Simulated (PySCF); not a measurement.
These are PySCF with M06-2X/def2-TZVP // PBE0-D3(BJ)/def2-TZVP values and carry that method's errors.

```python
import json, numpy as np
from pyscf import gto, dft
from fastk import lowrank_exchange
atoms = """
C      2.250373     0.133690     0.206089
C      1.205236     0.348026    -0.355291
S     -0.211063     0.681253    -1.182939
C     -1.415023    -0.158949    -0.129267
H      3.173392    -0.054863     0.700746
H     -1.411746     0.271864     0.870540
H     -2.386672     0.005233    -0.596311
H     -1.204500    -1.226254    -0.087258
"""
def scf(charge, spin, dm0=None):
    mol = gto.M(atom=atoms, basis='def2-tzvp', ecp={}, charge=charge, spin=spin, verbose=4, max_memory=3780)
    mf = dft.KS(mol, xc='m062x').density_fit(auxbasis="def2-universal-jkfit")
    mf.grids.level = 4
    mf.conv_tol = 1e-8
    mf.max_cycle = 60
    mf.kernel(dm0)
    if not mf.converged:
        mf = mf.newton().run(mf.mo_coeff, mf.mo_occ).undo_soscf()
    return mf
mf = scf(0, 0)
lowrank_exchange(mf)  # same exchange matrices as the stock routine, built faster for response steps
e, occ = np.ravel(mf.mo_energy), np.ravel(mf.mo_occ)
ev = 27.211386245988
occupied, empty = np.sort(e[occ > 0]) * ev, np.sort(e[occ == 0]) * ev
print("highest occupied levels (eV):", np.round(occupied[-6:], 3))
print("lowest empty levels (eV):", np.round(empty[:6], 3))
res = dict(converged=bool(mf.converged), energy=mf.e_tot, dispersion=float(mf.get_dispersion()) if mf.do_disp() else 0.0, nlc=bool(mf.do_nlc()), nao=mf.mol.nao, cycles=mf.cycles,
           occupied=occupied[-8:].tolist(), empty=empty[:8].tolist(), dipole=mf.dip_moment().tolist(), s2=float(mf.spin_square()[0]),
           mulliken=mf.mulliken_pop(verbose=3)[1].tolist(), meta_lowdin=mf.mulliken_meta(verbose=3)[1].tolist())
mf.grids = dft.gen_grid.Grids(mf.mol).set(level=2).build()  # coarser grid for the response steps
for singlet, n in ((True, 6), (False, 3)):
    td = mf.TDA(); td.singlet = singlet; td.nstates = n; td.conv_tol = 1e-4; td.kernel(); td.analyze(verbose=3)
    res["singlets" if singlet else "triplets"] = dict(e=(td.e * ev).tolist(), converged=np.ravel(td.converged).tolist(), f=td.oscillator_strength().tolist() if singlet else None)
dm = mf.make_rdm1()
res["vertical"] = []
for charge, spin in [(1, 1)]:
    ion = scf(charge, spin, np.array([dm / 2, dm / 2]) if dm.ndim == 2 else dm.sum(0))
    res["vertical"].append(dict(charge=charge, spin=spin, energy=ion.e_tot, converged=bool(ion.converged), s2=float(ion.spin_square()[0]), homo=float(np.ravel(ion.mo_energy)[np.ravel(ion.mo_occ) > 0].max() * ev)))
json.dump(res, open("result.json", "w"))
```

Output (fastk is a local helper that only speeds up exchange builds; the second block of atomic charges is the meta-Löwdin one):

```
nuclear repulsion = 137.417356503401
number of shells = 62
number of NR pGTOs = 233
number of NR cGTOs = 154
basis = def2-tzvp
ecp = {}

******** <class 'pyscf.df.df_jk.DFRKS'> ********
method = DFRKS
initial guess = minao
damping factor = 0
level_shift factor = 0
DIIS = <class 'pyscf.scf.diis.CDIIS'>
diis_start_cycle = 1
diis_space = 8
diis_damp = 0
SCF conv_tol = 1e-08
SCF conv_tol_grad = None
SCF max_cycles = 60
direct_scf = False
XC library pyscf.dft.libxc version 7.1.2
    S. Lehtola, C. Steigemann, M. J. T. Oliveira, and M. A. L. Marques,  SoftwareX 7, 1–5 (2018)
XC functionals = m062x
    Y. Zhao and D. G. Truhlar,  Theor. Chem. Acc. 120, 215 (2008)
    Y. Zhao and D. G. Truhlar,  Theor. Chem. Acc. 120, 215 (2008)
radial grids:
    Treutler-Ahlrichs [JCP 102, 346 (1995); DOI:10.1063/1.469408] (M4) radial grids

becke partition: Becke, JCP 88, 2547 (1988); DOI:10.1063/1.454033
grids dens level: 4
symmetrized grids: False
small_rho_cutoff = 0
Initial guess from minao.
tot grids = 177352
******** <class 'pyscf.df.df.DF'> ********
auxbasis = def2-universal-jkfit
init E= -515.346185055825
  HOMO = -0.258152935635753  LUMO = -0.0431835641954876  gap/eV = 5.84961
cycle= 1 E= -514.802806342959  delta_E= 0.543  |g|= 0.288  |ddm|= 2.59
  HOMO = -0.259584200147518  LUMO = 0.0338493469731596  gap/eV = 7.98473
cycle= 2 E= -514.814579786328  delta_E= -0.0118  |g|= 0.194  |ddm|= 0.583
  HOMO = -0.278181616153475  LUMO = 0.0248160074584263  gap/eV = 8.24499
cycle= 3 E= -514.822481720774  delta_E= -0.0079  |g|= 0.0816  |ddm|= 0.22
  HOMO = -0.28258328832392  LUMO = 0.0235794474627617  gap/eV = 8.33111
cycle= 4 E= -514.824020701978  delta_E= -0.00154  |g|= 0.0333  |ddm|= 0.0746
  HOMO = -0.280758691065344  LUMO = 0.0257857570163438  gap/eV = 8.34150
cycle= 5 E= -514.824274951231  delta_E= -0.000254  |g|= 0.00743  |ddm|= 0.0289
  HOMO = -0.280445124488466  LUMO = 0.0260198713706643  gap/eV = 8.33934
cycle= 6 E= -514.824289112304  delta_E= -1.42e-05  |g|= 0.0015  |ddm|= 0.0119
  HOMO = -0.280557258402087  LUMO = 0.0259227237878115  gap/eV = 8.33975
cycle= 7 E= -514.824289682217  delta_E= -5.7e-07  |g|= 0.000397  |ddm|= 0.00208
  HOMO = -0.280554422626466  LUMO = 0.0259504706259506  gap/eV = 8.34042
cycle= 8 E= -514.824289722241  delta_E= -4e-08  |g|= 0.000149  |ddm|= 0.000663
  HOMO = -0.280547940439074  LUMO = 0.0259528774929763  gap/eV = 8.34031
cycle= 9 E= -514.824289728537  delta_E= -6.3e-09  |g|= 2.32e-05  |ddm|= 0.000341
  HOMO = -0.28055404364088  LUMO = 0.0259503833637034  gap/eV = 8.34041
Extra cycle  E= -514.824289728645  delta_E= -1.07e-10  |g|= 1.9e-05  |ddm|= 6.75e-05
converged SCF energy = -514.824289728645
highest occupied levels (eV): [-13.937 -13.262 -11.62  -10.763  -9.262  -7.634]
lowest empty levels (eV): [0.706 1.975 2.073 2.685 2.834 3.445]
Dipole moment(X, Y, Z, Debye): -1.03045, -0.76388,  0.97195
 ** Mulliken atomic charges  **
charge of    0C =     -0.08669
charge of    1C =     -0.21806
charge of    2S =      0.02465
charge of    3C =     -0.41096
charge of    4H =      0.20622
charge of    5H =      0.16460
charge of    6H =      0.15564
charge of    7H =      0.16459
 ** Mulliken atomic charges  **
charge of    0C =     -0.21165
charge of    1C =     -0.18349
charge of    2S =      0.20771
charge of    3C =     -0.39300
charge of    4H =      0.17348
charge of    5H =      0.13436
charge of    6H =      0.13823
charge of    7H =      0.13435
tot grids = 66864

******** <class 'pyscf.tdscf.rks.TDA'> for <class 'pyscf.df.df_jk.DFRKS'> ********
nstates = 6 singlet
deg_eia_thresh = 1.000e-03
wfnsym = None
conv_tol = 0.0001
eigh lindep = 1e-12
eigh level_shift = 0
eigh max_cycle = 100

Excitation energies (eV)
[4.57760684 6.28029448 6.2943982  6.8439734  7.14689944 7.75482736]

** Singlet excitation energies and oscillator strengths **
Excited State   1:      4.57761 eV    270.85 nm  f=0.0000
Excited State   2:      6.28029 eV    197.42 nm  f=0.0008
Excited State   3:      6.29440 eV    196.98 nm  f=0.0118
Excited State   4:      6.84397 eV    181.16 nm  f=0.0003
Excited State   5:      7.14690 eV    173.48 nm  f=0.0012
Excited State   6:      7.75483 eV    159.88 nm  f=0.0028

******** <class 'pyscf.tdscf.rks.TDA'> for <class 'pyscf.df.df_jk.DFRKS'> ********
nstates = 3 triplet
deg_eia_thresh = 1.000e-03
wfnsym = None
conv_tol = 0.0001
eigh lindep = 1e-12
eigh level_shift = 0
eigh max_cycle = 100

Excitation energies (eV)
[4.35751968 5.15492974 5.77398439]

** Triplet excitation energies and oscillator strengths **
Excited State   1:      4.35752 eV    284.53 nm  f=0.0000
Excited State   2:      5.15493 eV    240.52 nm  f=0.0000
Excited State   3:      5.77398 eV    214.73 nm  f=0.0000

nuclear repulsion = 137.417356503401
number of shells = 62
number of NR pGTOs = 233
number of NR cGTOs = 154
basis = def2-tzvp
ecp = {}

******** <class 'pyscf.df.df_jk.DFUKS'> ********
method = DFUKS
initial guess = minao
damping factor = 0
level_shift factor = 0
DIIS = <class 'pyscf.scf.diis.CDIIS'>
diis_start_cycle = 1
diis_space = 8
diis_damp = 0
SCF conv_tol = 1e-08
SCF conv_tol_grad = None
SCF max_cycles = 60
direct_scf = False
number electrons alpha = 19  beta = 18
XC library pyscf.dft.libxc version 7.1.2
    S. Lehtola, C. Steigemann, M. J. T. Oliveira, and M. A. L. Marques,  SoftwareX 7, 1–5 (2018)
XC functionals = m062x
    Y. Zhao and D. G. Truhlar,  Theor. Chem. Acc. 120, 215 (2008)
    Y. Zhao and D. G. Truhlar,  Theor. Chem. Acc. 120, 215 (2008)
radial grids:
    Treutler-Ahlrichs [JCP 102, 346 (1995); DOI:10.1063/1.469408] (M4) radial grids

becke partition: Becke, JCP 88, 2547 (1988); DOI:10.1063/1.454033
grids dens level: 4
symmetrized grids: False
small_rho_cutoff = 0
tot grids = 177352
******** <class 'pyscf.df.df.DF'> ********
auxbasis = def2-universal-jkfit
init E= -514.824289728645
  alpha nocc = 19  HOMO = -0.280551291227443  LUMO = 0.0259517847187389
  beta  nocc = 18  HOMO = -0.340382542381921  LUMO = -0.280551291227447

WARN: HOMO -0.280551291227443 >= LUMO -0.280551291227447

cycle= 1 E= -514.464545166566  delta_E= 0.36  |g|= 0.205  |ddm|= 0.552
  alpha nocc = 19  HOMO = -0.605330956636568  LUMO = -0.244001836988065
  beta  nocc = 18  HOMO = -0.629514436005184  LUMO = -0.439567459661497
  HOMO = -0.605330956637  LUMO = -0.439567459661  gap/eV = 4.51065
cycle= 2 E= -514.486887568002  delta_E= -0.0223  |g|= 0.146  |ddm|= 0.748
  alpha nocc = 19  HOMO = -0.557621826198556  LUMO = -0.200591705272846
  beta  nocc = 18  HOMO = -0.583866589158959  LUMO = -0.383547814349203
  HOMO = -0.557621826199  LUMO = -0.383547814349  gap/eV = 4.73680
cycle= 3 E= -514.496929984165  delta_E= -0.01  |g|= 0.0477  |ddm|= 0.216
  alpha nocc = 19  HOMO = -0.553690167534509  LUMO = -0.195907386318048
  beta  nocc = 18  HOMO = -0.577364896734043  LUMO = -0.376776685944975
  HOMO = -0.553690167535  LUMO = -0.376776685945  gap/eV = 4.81406
cycle= 4 E= -514.497923146027  delta_E= -0.000993  |g|= 0.022  |ddm|= 0.0552
  alpha nocc = 19  HOMO = -0.552993712690572  LUMO = -0.19386539106781
  beta  nocc = 18  HOMO = -0.575940268637378  LUMO = -0.37236904127376
  HOMO = -0.552993712691  LUMO = -0.372369041274  gap/eV = 4.91505
cycle= 5 E= -514.498258589432  delta_E= -0.000335  |g|= 0.006  |ddm|= 0.031
  alpha nocc = 19  HOMO = -0.553795323935596  LUMO = -0.194147760965997
  beta  nocc = 18  HOMO = -0.576005234393591  LUMO = -0.371520006836555
  HOMO = -0.553795323936  LUMO = -0.371520006837  gap/eV = 4.95996
cycle= 6 E= -514.498314016667  delta_E= -5.54e-05  |g|= 0.00362  |ddm|= 0.0124
  alpha nocc = 19  HOMO = -0.554413719180477  LUMO = -0.194114002059802
  beta  nocc = 18  HOMO = -0.576158168660477  LUMO = -0.371056638421543
  HOMO = -0.55441371918  LUMO = -0.371056638422  gap/eV = 4.98940
cycle= 7 E= -514.498339056812  delta_E= -2.5e-05  |g|= 0.00154  |ddm|= 0.00749
  alpha nocc = 19  HOMO = -0.554632398638404  LUMO = -0.194118463953384
  beta  nocc = 18  HOMO = -0.576134518062201  LUMO = -0.370815130174488
  HOMO = -0.554632398638  LUMO = -0.370815130174  gap/eV = 5.00192
cycle= 8 E= -514.498346772433  delta_E= -7.72e-06  |g|= 0.000738  |ddm|= 0.00525
  alpha nocc = 19  HOMO = -0.554651229514569  LUMO = -0.194122576389862
  beta  nocc = 18  HOMO = -0.576235192963516  LUMO = -0.370784650859818
  HOMO = -0.554651229515  LUMO = -0.37078465086  gap/eV = 5.00326
cycle= 9 E= -514.49834814465  delta_E= -1.37e-06  |g|= 0.000356  |ddm|= 0.00233
  alpha nocc = 19  HOMO = -0.554627937739834  LUMO = -0.194071933820922
  beta  nocc = 18  HOMO = -0.576160277314255  LUMO = -0.370770454323836
  HOMO = -0.55462793774  LUMO = -0.370770454324  gap/eV = 5.00302
cycle= 10 E= -514.498348502694  delta_E= -3.58e-07  |g|= 0.000218  |ddm|= 0.00122
  alpha nocc = 19  HOMO = -0.554625661102204  LUMO = -0.194070093181736
  beta  nocc = 18  HOMO = -0.576182211946531  LUMO = -0.370767640482153
  HOMO = -0.554625661102  LUMO = -0.370767640482  gap/eV = 5.00303
cycle= 11 E= -514.498348567601  delta_E= -6.49e-08  |g|= 7.79e-05  |ddm|= 0.000409
  alpha nocc = 19  HOMO = -0.554614672818978  LUMO = -0.194061897412283
  beta  nocc = 18  HOMO = -0.576182700790223  LUMO = -0.370755090764636
  HOMO = -0.554614672819  LUMO = -0.370755090765  gap/eV = 5.00307
cycle= 12 E= -514.498348584809  delta_E= -1.72e-08  |g|= 3.47e-05  |ddm|= 0.000261
  alpha nocc = 19  HOMO = -0.554619790737853  LUMO = -0.194066772721676
  beta  nocc = 18  HOMO = -0.576192930371942  LUMO = -0.370754891406254
  HOMO = -0.554619790738  LUMO = -0.370754891406  gap/eV = 5.00322
cycle= 13 E= -514.498348589031  delta_E= -4.22e-09  |g|= 1.56e-05  |ddm|= 0.000158
  alpha nocc = 19  HOMO = -0.554616852849744  LUMO = -0.194065631944991
  beta  nocc = 18  HOMO = -0.576193866652094  LUMO = -0.370751634892255
  HOMO = -0.55461685285  LUMO = -0.370751634892  gap/eV = 5.00323
Extra cycle  E= -514.498348589404  delta_E= -3.73e-10  |g|= 1.06e-05  |ddm|= 3.95e-05
converged SCF energy = -514.498348589404  <S^2> = 0.76880258  2S+1 = 2.018715
```

Cost: around 5 core-minutes (rough).
